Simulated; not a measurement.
Reaction (cleavage of the Al–Zn bond): `[OH][Al]([F])[ZnH]` + `BO` → `B[O][Al]([OH])[F]` + `[ZnH2]`

Calculated with an electronic-structure code (gas phase, PBE0-D4/def2-TZVP geometries, no zero-point term in ΔE). CCSD(T)/CBS adds triple-zeta CCSD(T) − MP2 to the extrapolated MP2 energy (def2 sets, frozen cores). This one scheme is used for every species. DFT in def2-TZVPP. B3LYP here is the variant with VWN-RPA as its local correlation; programs differ in this. Scalar relativity is left out up to krypton. One conformer a species, not always the lowest.

```tsv
level	ΔE (kJ/mol)	difference from CCSD(T)/CBS
LDA (SPW92)	-70.1	15.5
revPBE-D4	-70.5	15.1
B3LYP-D4	-88.0	-2.4
r2SCANh-D4	-91.4	-5.8
BHLYP-D4	-95.5	-9.9
CAM-B3LYP-D4	-93.5	-7.9
PBE	-63.2	22.4
BLYP	-77.8	7.8
r2SCANh	-90.6	-5.0
BHLYP	-93.3	-7.7
MP2/def2-SVP	-94.1	-8.5
CCSD/def2-SVP	-87.3	-1.7
HF/def2-TZVPP	-103.3	-17.7
SCS-MP2/def2-TZVPP	-97.3	-11.7
SCS-MP2/def2-QZVPP	-96.0	-10.4
CCSD/CBS(def2)	-88.3	-2.7
CCSD(T)/CBS	-85.6	0
```

Largest T1 diagnostic among the species: 0.016.

In def2-TZVPP, CCSD(T) changes the Hartree–Fock value by +14.1 kJ/mol (the triples alone add +2.7 kJ/mol) and MP2 by +6.6 kJ/mol. From PBE to PBE0 (25 % exact exchange), in def2-TZVPP and without D4, ΔE moves by −8.4 kJ/mol. Leaving LDA and LC-ωPBE aside and taking each functional with its dispersion term where it has one, the values, not all of them listed here, spread over 29.8 kJ/mol, from BHLYP-D4 to PBE-D4. LDA lies −6.9 kJ/mol from PBE without D4.

Wall-clock times of runs on species here (3 to 8 atoms): revPBE-D4/def2-TZVPP single point (4 runs), 0.55 to 2.5 s each; CCSD(T)/def2-SVP single point (2 runs), 0.3 to 4.2 s each; PBE0-D4/def2-TZVP relaxation (4 runs), 3.4 to 62 s each; PBE0-D4/def2-TZVP vibrational analysis (4 runs), 9 s to 2.1 min each. They ran on 2 threads of Arm Neoverse V1 (where recorded). Some hosts were shared with other jobs. The program was a development build.
